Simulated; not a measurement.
Program: an electronic-structure code.

Input:

```yaml
crystal:
  periodic: [false, false, false]
  atoms:
    - { symbol: Si, position_ang: [0.128033, -1.257323, 0.079732] }
    - { symbol: Cl, position_ang: [1.722156, -0.867311, -1.271768] }
    - { symbol: Cl, position_ang: [-1.514439, -0.517909, -1.159268] }
    - { symbol: H, position_ang: [-0.24806, 0.818505, 1.584746] }
    - { symbol: O, position_ang: [0.227806, 0.69254, 0.736101] }
    - { symbol: H, position_ang: [-0.315494, 1.131397, 0.030556] }
basis:
  gaussian: { orbitals: def2-SVPD }
hamiltonian:
  xc: lda
neb:
  order_check: false
  images: 7
  f_tol: 0.05
  max_iterations: 8
  final_atoms:
    - { symbol: Si, position_ang: [-0.0045013, -0.33019646, 0.19863527] }
    - { symbol: Cl, position_ang: [1.64447032, -1.04344427, -0.80661665] }
    - { symbol: Cl, position_ang: [-1.66373716, -0.90432465, -0.87773207] }
    - { symbol: H, position_ang: [-0.05219515, -0.90128722, 1.56848502] }
    - { symbol: O, position_ang: [0.05447079, 1.30593071, 0.35417305] }
    - { symbol: H, position_ang: [0.02149451, 1.87322089, -0.43684562] }
  initial_path: idpp
  optimiser: quickmin
```

Run as:

```bash
$ dft run input.yaml --threads 2 --pin off --max-ram 3072MiB --backend cpu --events-out ev --progress --plain --runs-dir out
```

Question: Does this input run?

Answer: The input was rejected before any iteration.

```
Error: YAML parse error: error: line 27 column 14: unknown variant `quickmin`, expected one of quadratic_models, fire, lbfgs
  --> <input>:27:14
   |
25 |     - { symbol: H, position_ang: [0.02149451, 1.87322089, -0.43684562] }
26 |   initial_path: idpp
27 |   optimiser: quickmin
   |              ^ unknown variant `quickmin`, expected one of quadratic_models, fire, lbfgs
```

Time and hardware: the LDA/def2-SVPD path search behind this (6 atoms in its input) lasted 0.02 s of wall time on 2 threads of Intel Xeon 6975P-C (Granite Rapids). The host was shared, so the time is rough. The program was a development build.
